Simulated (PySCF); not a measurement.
CH3ClSi, SMILES C[Si]Cl (connectivity only; charge and spin as stated), neutral, multiplicity 1. Atoms are numbered in the order given.

```xyz
6

Si     0.8110    -0.4865     0.0000
Cl    -0.2627     1.3304     0.0000
C     -0.6620    -1.6790     0.0000
H     -0.3325    -2.7204     0.0000
H     -1.2918    -1.5059    -0.8791
H     -1.2918    -1.5059     0.8791
```
Charge 0, spin multiplicity 1.

The structure is a stationary point at B3LYP-D3(BJ)/def2-TZVP.

These are PBE0/def2-TZVPD (PySCF) values and carry that method's errors.

ESP charges are fitted to the potential on shells at 1.4 to 2.0 van der Waals radii. Atomic charges (e):

```tsv
atom	meta-Löwdin	ESP fit	IAO
Si1	0.49	[?]	0.56
Cl2	-0.29	[?]	-0.31
C3	-0.62	[?]	-0.76
H4	0.13	[?]	0.16
H5	0.14	[?]	0.17
H6	0.14	[?]	0.17
```

**Question.** Fill in the missing entries. (Estimate from the structure and the level; the computed values follow.)

**Answer.** 
- Si1, ESP fit: 0.01
- Cl2, ESP fit: -0.14
- C3, ESP fit: 0.12
- H4, ESP fit: -0.01
- H5, ESP fit: 0.01
- H6, ESP fit: 0.01
